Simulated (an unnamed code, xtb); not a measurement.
# Ligand exchange: BH(SH)2 + C2H2S → B(SH)3 + C2H2

Species: BH(SH)2, singlet; C2H2S (ethynethiol) `C#CS`, singlet; B(SH)3, singlet; C2H2 (acetylene) `C#C`, singlet. The partners trade H for SH: B–H and C–SH bonds give way to B–SH and C–H.

Shapes, held fixed at every level: PBE0-D4/def2-TZVP. Flexible molecules stand in one conformer, not always the lowest. Programs: unnamed code, xtb 6.7.1. The zero-point and thermal change to 298 K, harmonic and unscaled (PBE0-D4/def2-TZVP), is +3.2 kJ/mol.

```
               level                    kind  ΔH(298 K) (kJ/mol)  less CCSD(T)/CBS estimate core time (sum over the molecules)
             GFN0-xTB          semi-empirical               -18.9                      +75.1                                  –
    SPW92/def2-TZVPP                     LDA               -79.2                      +14.8                              7.5 s
   PBE-D4/def2-TZVPP                     GGA               -81.2                      +12.8                               26 s
 B3LYP-D4/def2-TZVPP           global hybrid               -84.1                       +9.9                               24 s
  PBE0-D4/def2-TZVPP           global hybrid               -85.1                       +8.9                               16 s
  wB97X-V/def2-TZVPP  range-separated hybrid               -87.0                       +7.0                               43 s
    CCSD(T)/def2-SVP   coupled cluster or CI               -93.1                       +0.9                              7.7 s
  CCSD(T)/def2-TZVPP   coupled cluster or CI               -91.5                       +2.5                            2.8 min
CCSD(T)/CBS estimate   coupled cluster or CI               -94.0                        0.0                            8.4 min
```

The highest level, CCSD(T)/CBS estimate, gives ΔH(298 K) = -94.0 kJ/mol; the levels span -94.0 to -18.9. GFN0-xTB strays far from the other rows. The column of differences is taken from that level and isn't an error. No measured value is set beside it here. The CBS estimate extrapolates MP2 from def2-TZVPP and def2-QZVPP and adds CCSD(T) − MP2 in the triple-zeta set, cores frozen. Core time is wall time times threads, on shared x86 and Arm servers, and rough.

Run times (wall time) on various Intel Xeon processors (where recorded): PBE0-D4/def2-TZVPP single point in the unnamed code (4 runs, 4 to 7 atoms), 0.4 to 3.8 s each on 2 threads; wB97X-V/def2-TZVPP single point in the unnamed code (4 runs, 4 to 7 atoms), 0.85 to 9.5 s each on 2 threads; PBE0-D4/def2-TZVP vibrational analysis in the unnamed code (4 runs, 4 to 7 atoms), 6 s to 1.7 min each on 2 threads. The times give a sense of scale, and aren't a controlled comparison. Some hosts were shared, and the unnamed code was a development build.
